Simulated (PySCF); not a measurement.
Reproducing measurements on selenoformaldehyde

**What was measured.**

From NIST CCCBDB Release 22 (SRD 101), experimental dipoles, for the gas: dipole moment (microwave Stark effect, vibrational ground state) 1.41 D.

How close the calculation comes is told at the end.

Selenoformaldehyde, CH₂Se.
Numbering: `[CH2:1]=[Se:2]` (hydrogens: H3, H4 on C1)

Structure used (PBE0-D3(BJ)/def2-TZVP), in Å, numbered top down from 1:
```
atom  x, y, z in Å
C1    -0.138    0.011   -0.003
Se2    1.590   -0.185   -0.062
H3    -0.622    0.928   -0.329
H4    -0.792   -0.779    0.360
```

Runs made with PySCF (gas phase, on this PBE0-D3(BJ)/def2-TZVP geometry; no spin–orbit coupling):

```json
{"level": "PBE0-D3(BJ)/def2-TZVP, grid level 2", "job": "geometry optimisation from a GFN2-xTB start shaken at random", "basis functions": "91", "wall time": "12 s"}
{"level": "B97-2/pcSseg-2", "job": "shieldings", "basis functions": "127", "wall time": "3.3 s"}
{"level": "KT3/pcSseg-2", "job": "shieldings", "basis functions": "127", "wall time": "4.7 s"}
{"level": "PBE0/pcSseg-2", "job": "shieldings, charges and field gradients, density and orbital grids written", "basis functions": "127", "wall time": "5.6 s"}
{"level": "wB97X-D/pcSseg-2", "job": "shieldings", "basis functions": "127", "wall time": "4.1 s"}
{"level": "CAM-B3LYP/aug-cc-pVTZ", "job": "10 singlets by full TDDFT, 4 Tamm–Dancoff triplets, polarisability", "basis functions": "151", "wall time": "6.6 s"}
{"level": "PBE0/aug-cc-pVTZ", "job": "10 singlets by full TDDFT, 4 Tamm–Dancoff triplets, polarisability, dynamic polarisability, density and orbital grids written", "basis functions": "151", "wall time": "6.9 s"}
{"level": "wB97X-D/aug-cc-pVTZ", "job": "10 singlets by full TDDFT, 4 Tamm–Dancoff triplets, polarisability, ΔSCF ions", "basis functions": "151", "wall time": "15 s"}
```

Hardware: an Arm Neoverse V2 with one thread (shared host).

## Comparison

**Dipole moment.** Measured: 1.41 D (NIST CCCBDB Release 22 (SRD 101), experimental dipoles).

```
                level  computed (D)  computed − measured (D)  % (from the printed values)
PBE0-D3(BJ)/def2-TZVP          1.56                    +0.15                          +11
       B97-2/pcSseg-2          1.57                    +0.16                          +11
         KT3/pcSseg-2          1.46                    +0.05                           +4
        PBE0/pcSseg-2          1.57                    +0.16                          +11
     wB97X-D/pcSseg-2          1.56                    +0.15                          +11
CAM-B3LYP/aug-cc-pVTZ          1.57                    +0.16                          +11
     PBE0/aug-cc-pVTZ          1.56                    +0.15                          +11
  wB97X-D/aug-cc-pVTZ          1.55                    +0.14                          +10
```

All 8 levels lie above the measurement. The computed dipoles belong to one fixed geometry; measured ones are averaged over vibrations unless marked μe. Magnitudes are compared, not signs.

The geometry is computed, not the measured one. Where a level misses, the cause wasn't examined.
